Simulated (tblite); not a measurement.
C9H8F2.
Z-matrix (Å and degrees, GFN2-xTB geometry), rows numbered from 1:
```
F 
C   1  1.3627
F   2  1.3538  1  105.86
C   2  1.5092  1  110.99  3   122.73
C   4  1.3296  2  121.42  1  -113.15
C   5  1.4629  4  125.39  2   178.22
C   6  1.3281  5  125.52  4    58.11
C   7  1.4652  6  125.94  5    -0.70
C   8  1.3277  7  125.75  6   -58.80
C   9  1.4653  8  125.48  7    -0.14
C  10  1.3259  9  125.58  8    59.01
H   2  1.1037  1  106.96  3  -114.60
H   5  1.0839  4  119.51  2     0.85
H   6  1.0834  5  114.58  4  -127.06
H   7  1.0841  6  119.37  5   174.77
H   8  1.0840  7  114.64  6   125.65
H   9  1.0838  8  119.67  7  -175.25
H  10  1.0837  9  114.91  8  -124.07
H  11  1.0830  4  114.53  2   -53.66
```

Computed with GFN2-xTB (tblite): harmonic, unscaled wavenumbers at the GFN2-xTB geometry, gas phase. This tight-binding method is rough: wavenumbers can miss measured ones by several per cent, in bad cases by 10 to 20. One conformer, not necessarily the lowest.

Harmonic wavenumbers (cm⁻¹): 32.1, 78.2, 145.6, 184.9, 205.2, 221.8, 256.0, 330.3, 347.2, 403.4, 476.6, 518.6, 609.3, 619.9, 674.8, 742.6, 765.8, 804.5, 828.0, 864.9, 893.3, 901.1, 914.6, 919.3, 964.5, 1000.4, 1011.5, 1041.8, 1077.0, 1141.4, 1199.4, 1207.3, 1211.0, 1256.5, 1268.2, 1289.7, 1328.8, 1343.5, 1380.5, 1694.3, 1697.3, 1701.3, 1728.0, 2857.7, 3025.9, 3028.5, 3032.4, 3039.9, 3041.3, 3045.1, 3049.4.

A = 2065, B = 765.0, C = 651.1 MHz; mass 154.059 u (most abundant isotopes); point group C1, symmetry number 1.

Q: What is the zero-point energy?

A: Half the sum of the wavenumbers: 30700 cm⁻¹ = 87.78 kcal/mol.

Q: What is S at 298.15 K and 1 bar for an ideal gas of classical rigid rotors and harmonic oscillators?

A: Translation 41.03, rotation 30.13, vibration 28.65: S = 99.8 cal/(mol K).

Q: And Cp and H(298.15 K) − H(0)?

A: Cp = 39.98 cal/(mol K), of which vibrations give 32.03 (their classical limit is 51 R = 101.3); H(298.15 K) − H(0) = 6.95 kcal/mol without the zero-point energy, 4.58 from vibrations.

Q: Which modes carry the vibrational entropy at 298.15 K?

A: 32.1 cm⁻¹: 5.70; 78.2 cm⁻¹: 3.94; 145.6 cm⁻¹: 2.73; 184.9 cm⁻¹: 2.28; 205.2 cm⁻¹: 2.09; 221.8 cm⁻¹: 1.94 cal/(mol K); the other 45 give 9.98 together.

Q: Blend soft modes into free rotors: weight 1/[1 + (100 cm⁻¹/ν̃)⁴] for the oscillator and the rest for a rotor with moment μB/(μ + B), μ = h/(8π²ν), B = 10⁻⁴⁴ kg m². What vibrational entropy results?

A: 26.32 cal/(mol K) in place of 28.65, which changes −T·S at 298.15 K by +0.69 kcal/mol.

Hindered rotation and anharmonicity are outside this model. Other conformers, if any are populated, would add a mixing term that is left out. The structure is chiral; the term R ln 2 for an equal mix with its mirror image is left out.

Time and hardware: the GFN2-xTB harmonic vibrations run behind this (19 atoms in its input) needed 1.1 s on one thread of AMD EPYC 7R43, with a peak memory of 0.18 GiB. The host was shared, so the time is rough.
